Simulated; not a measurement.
Geometry optimisation of Mo(CH)(OtBu)3 (C13H28MoO3).

```yaml
crystal:
  periodic: [false, false, false]
  atoms:
    - {symbol: Mo, position_ang: [0.015570, 0.018020, -0.063200]}
    - {symbol: C, position_ang: [-0.089620, -0.001330, 1.748700]}
    - {symbol: H, position_ang: [-0.151280, -0.006920, 2.827720]}
    - {symbol: O, position_ang: [1.549720, 0.912740, -0.536870]}
    - {symbol: C, position_ang: [2.666750, 1.595250, -0.063840]}
    - {symbol: C, position_ang: [3.474270, 0.643490, 0.832490]}
    - {symbol: C, position_ang: [3.519810, 2.051420, -1.261140]}
    - {symbol: C, position_ang: [2.186810, 2.813300, 0.741110]}
    - {symbol: H, position_ang: [4.348840, 1.139060, 1.245520]}
    - {symbol: H, position_ang: [2.825420, 0.298170, 1.638960]}
    - {symbol: H, position_ang: [3.793130, -0.221250, 0.248610]}
    - {symbol: H, position_ang: [3.840130, 1.185230, -1.837860]}
    - {symbol: H, position_ang: [4.397590, 2.594610, -0.921340]}
    - {symbol: H, position_ang: [2.930710, 2.699100, -1.908450]}
    - {symbol: H, position_ang: [1.540820, 2.460320, 1.546800]}
    - {symbol: H, position_ang: [1.605830, 3.470630, 0.092420]}
    - {symbol: H, position_ang: [3.025790, 3.367710, 1.153290]}
    - {symbol: O, position_ang: [-1.470240, 0.890870, -0.707500]}
    - {symbol: C, position_ang: [-2.680740, 1.485200, -0.361400]}
    - {symbol: C, position_ang: [-2.406380, 2.611290, 0.646740]}
    - {symbol: C, position_ang: [-3.339040, 2.057010, -1.629870]}
    - {symbol: C, position_ang: [-3.580440, 0.408810, 0.267200]}
    - {symbol: H, position_ang: [-3.329380, 3.092700, 0.958610]}
    - {symbol: H, position_ang: [-1.898480, 2.182490, 1.511260]}
    - {symbol: H, position_ang: [-1.748780, 3.352820, 0.191050]}
    - {symbol: H, position_ang: [-2.681390, 2.797070, -2.083340]}
    - {symbol: H, position_ang: [-4.288980, 2.527280, -1.389900]}
    - {symbol: H, position_ang: [-3.510610, 1.258970, -2.350470]}
    - {symbol: H, position_ang: [-3.056770, -0.017420, 1.125510]}
    - {symbol: H, position_ang: [-3.760290, -0.383960, -0.460680]}
    - {symbol: H, position_ang: [-4.532890, 0.826390, 0.583020]}
    - {symbol: O, position_ang: [0.060280, -1.729390, -0.640400]}
    - {symbol: C, position_ang: [0.057630, -3.063020, -0.239990]}
    - {symbol: C, position_ang: [1.295960, -3.309290, 0.636280]}
    - {symbol: C, position_ang: [-1.226790, -3.330650, 0.559990]}
    - {symbol: C, position_ang: [0.102470, -3.960310, -1.489860]}
    - {symbol: H, position_ang: [1.326680, -4.334940, 0.994430]}
    - {symbol: H, position_ang: [2.197340, -3.104060, 0.056900]}
    - {symbol: H, position_ang: [1.261200, -2.620030, 1.481750]}
    - {symbol: H, position_ang: [-1.252830, -2.644080, 1.407450]}
    - {symbol: H, position_ang: [-1.262850, -4.357770, 0.913150]}
    - {symbol: H, position_ang: [-2.094890, -3.136770, -0.071540]}
    - {symbol: H, position_ang: [1.000670, -3.745350, -2.066490]}
    - {symbol: H, position_ang: [-0.765970, -3.763470, -2.116420]}
    - {symbol: H, position_ang: [0.105270, -5.009960, -1.208430]}
basis:
  gaussian: {orbitals: def2-SVP}
hamiltonian: {xc: pbe, dispersion: d4}
scf: {lower_state_search: "off"}
output: {orbitals: {seedname: orbitals}}
relax: {f_tol: 0.03, max_steps: 70}
```

```sh
$ dft run in.yaml --threads 2 --pin off --events-out ev --progress --plain --max-ram 32768MiB --backend cuda --devices 0, --max-vram 18GiB
```

Output, abridged:

```
Functional definition: PBE
mean field -21898.04777666 eV, -804.7384127624 hartree, gradient 7.5e-6 eV, S^2 0.000000; 0 other end points of the search recorded, 0 dependent functions left out
relax step   1: F+E_penalty+E_count = -21899.47612957 eV  Δ(F+E_penalty+E_count) = +0.000e0 eV  max|allowed force component| = 3.426e0 eV/Å  Δτ_max = 0.0000 Å  (30 SCF iters, accepted)
mean field -21898.47516684 eV, -804.7541190617 hartree, gradient 3.6e-6 eV, S^2 0.000000; 0 other end points of the search recorded, 0 dependent functions left out
relax step   2: F+E_penalty+E_count = -21899.89081034 eV  Δ(F+E_penalty+E_count) = -4.147e-1 eV  max|allowed force component| = 8.207e-1 eV/Å  Δτ_max = 0.1025 Å  (23 SCF iters, accepted)
mean field -21898.54687559 eV, -804.7567543097 hartree, gradient 3.4e-6 eV, S^2 0.000000; 0 other end points of the search recorded, 0 dependent functions left out
relax step   3: F+E_penalty+E_count = -21899.95934995 eV  Δ(F+E_penalty+E_count) = -6.854e-2 eV  max|allowed force component| = 2.163e-1 eV/Å  Δτ_max = 0.0671 Å  (24 SCF iters, accepted)
mean field -21898.54926129 eV, -804.7568419825 hartree, gradient 3.7e-6 eV, S^2 0.000000; 0 other end points of the search recorded, 0 dependent functions left out
relax step   4: F+E_penalty+E_count = -21899.97765045 eV  Δ(F+E_penalty+E_count) = -1.830e-2 eV  max|allowed force component| = 1.206e-1 eV/Å  Δτ_max = 0.0838 Å  (23 SCF iters, accepted)
mean field -21898.54994937 eV, -804.7568672691 hartree, gradient 3.6e-6 eV, S^2 0.000000; 0 other end points of the search recorded, 0 dependent functions left out
relax step   5: F+E_penalty+E_count = -21899.98096795 eV  Δ(F+E_penalty+E_count) = -3.318e-3 eV  max|allowed force component| = 5.462e-2 eV/Å  Δτ_max = 0.0297 Å  (23 SCF iters, accepted)
mean field -21898.54488596 eV, -804.7566811921 hartree, gradient 2.4e-6 eV, S^2 0.000000; 0 other end points of the search recorded, 0 dependent functions left out
relax step   6: F+E_penalty+E_count = -21899.98256951 eV  Δ(F+E_penalty+E_count) = -1.602e-3 eV  max|allowed force component| = 2.832e-2 eV/Å  Δτ_max = 0.0568 Å  (23 SCF iters, accepted)
Total energy: -21899.98264274 eV, -804.8095177792 hartree
Atom 0 at     0.026620     0.019037    -0.291963 Å, force     0.002659     0.003329    -0.017764 eV/Å
Atom 1 at    -0.070547    -0.003771     1.451367 Å, force    -0.001857    -0.001637     0.000872 eV/Å
Atom 2 at    -0.132229    -0.018068     2.552815 Å, force    -0.000795    -0.000690     0.007597 eV/Å
Atom 3 at     1.606511     0.940485    -0.737853 Å, force     0.024112     0.015326     0.010422 eV/Å
Atom 4 at     2.693824     1.607210    -0.060186 Å, force    -0.019294    -0.010268     0.005172 eV/Å
Atom 5 at     3.408475     0.594124     0.842179 Å, force     0.010913    -0.000653     0.002915 eV/Å
Atom 6 at     3.623851     2.113702    -1.170688 Å, force    -0.001463    -0.001460     0.003478 eV/Å
Atom 7 at     2.122119     2.771071     0.758554 Å, force     0.004340     0.010516     0.004511 eV/Å
Atom 8 at     4.268355     1.062470     1.362940 Å, force    -0.010748    -0.004851    -0.006691 eV/Å
Atom 9 at     2.704348     0.201655     1.603272 Å, force     0.006596     0.004454    -0.009266 eV/Å
Atom 10 at     3.784552    -0.258635     0.241528 Å, force     0.000942     0.001443     0.003839 eV/Å
Atom 11 at     3.993184     1.264964    -1.779848 Å, force    -0.000063     0.001734     0.002109 eV/Å
Atom 12 at     4.497268     2.646409    -0.742754 Å, force    -0.010504    -0.006287    -0.001515 eV/Å
Atom 13 at     3.080517     2.809679    -1.840200 Å, force     0.000519    -0.001127     0.002992 eV/Å
Atom 14 at     1.410985     2.386705     1.517431 Å, force     0.008742     0.003843    -0.009844 eV/Å
Atom 15 at     1.580165     3.477215     0.097416 Å, force     0.001335    -0.000573     0.004814 eV/Å
Atom 16 at     2.929096     3.326737     1.278237 Å, force    -0.010059    -0.008696    -0.006894 eV/Å
Atom 17 at    -1.510877     0.911218    -0.910953 Å, force    -0.026372     0.015878     0.005857 eV/Å
Atom 18 at    -2.710676     1.500842    -0.364823 Å, force     0.014533    -0.014356     0.008817 eV/Å
Atom 19 at    -2.319375     2.605377     0.623730 Å, force    -0.003131     0.010629     0.000448 eV/Å
Atom 20 at    -3.471442     2.077143    -1.566494 Å, force     0.003182    -0.001708     0.001190 eV/Å
Atom 21 at    -3.522136     0.398926     0.328478 Å, force    -0.009502    -0.000332     0.001814 eV/Å
Atom 22 at    -3.219646     3.091740     1.051271 Å, force     0.010718    -0.004486    -0.006164 eV/Å
Atom 23 at    -1.719921     2.178561     1.452848 Å, force    -0.006436     0.003607    -0.011261 eV/Å
Atom 24 at    -1.710088     3.379997     0.115482 Å, force    -0.004279    -0.001979     0.003563 eV/Å
Atom 25 at    -2.854832     2.840442    -2.081517 Å, force    -0.004335    -0.003909     0.002729 eV/Å
Atom 26 at    -4.420718     2.550632    -1.243424 Å, force     0.010527    -0.004743    -0.000147 eV/Å
Atom 27 at    -3.707655     1.274806    -2.293381 Å, force     0.000342     0.001376     0.003921 eV/Å
Atom 28 at    -2.936481    -0.035382     1.163881 Å, force    -0.003824     0.006128    -0.010527 eV/Å
Atom 29 at    -3.761340    -0.411730    -0.389280 Å, force    -0.000083     0.002196     0.006068 eV/Å
Atom 30 at    -4.473504     0.799231     0.734211 Å, force     0.012466    -0.001700    -0.004115 eV/Å
Atom 31 at     0.073035    -1.776790    -0.854700 Å, force    -0.000039    -0.028316     0.008388 eV/Å
Atom 32 at     0.060148    -3.092290    -0.258443 Å, force     0.001214     0.020301     0.005130 eV/Å
Atom 33 at     1.292359    -3.234989     0.643282 Å, force     0.004152    -0.009056     0.003433 eV/Å
Atom 34 at    -1.235566    -3.258404     0.544601 Å, force    -0.005086    -0.008485     0.001937 eV/Å
Atom 35 at     0.114595    -4.078251    -1.432787 Å, force    -0.000538     0.001224     0.001053 eV/Å
Atom 36 at     1.335469    -4.243737     1.101919 Å, force    -0.001853     0.009901    -0.004912 eV/Å
Atom 37 at     2.219682    -3.076981     0.056418 Å, force    -0.000399    -0.000914     0.002398 eV/Å
Atom 38 at     1.258387    -2.478876     1.453355 Å, force    -0.000462    -0.006214    -0.008198 eV/Å
Atom 39 at    -1.278354    -2.503534     1.355313 Å, force     0.000730    -0.005504    -0.007986 eV/Å
Atom 40 at    -1.295749    -4.268681     0.997873 Å, force     0.001671     0.009405    -0.005069 eV/Å
Atom 41 at    -2.117359    -3.115662    -0.112228 Å, force     0.000509    -0.001983     0.002327 eV/Å
Atom 42 at     1.034372    -3.916128    -2.028977 Å, force    -0.000423    -0.000142     0.001512 eV/Å
Atom 43 at    -0.759447    -3.932456    -2.098074 Å, force     0.001530    -0.000935     0.001625 eV/Å
Atom 44 at     0.110077    -5.126030    -1.069861 Å, force    -0.000185     0.009714    -0.000574 eV/Å
Dipole moment:    -0.021845    -0.010919     0.289550 e Å
Checks for a lower state left out: stability, starts, cluster_reference, orbital_swaps, neighbouring_geometries, increment
```

It took 40 s on 2 threads of AMD EPYC 7R13 on a shared host and a share (18 GiB) of an NVIDIA H100 80GB HBM3.

In the def2 sets Mo takes a core potential; there is no spin–orbit coupling. The restricted singlet is unstable towards broken spin symmetry in Hartree–Fock (as tested in another run); at PBE-D4/def2-SVP this wasn't settled.
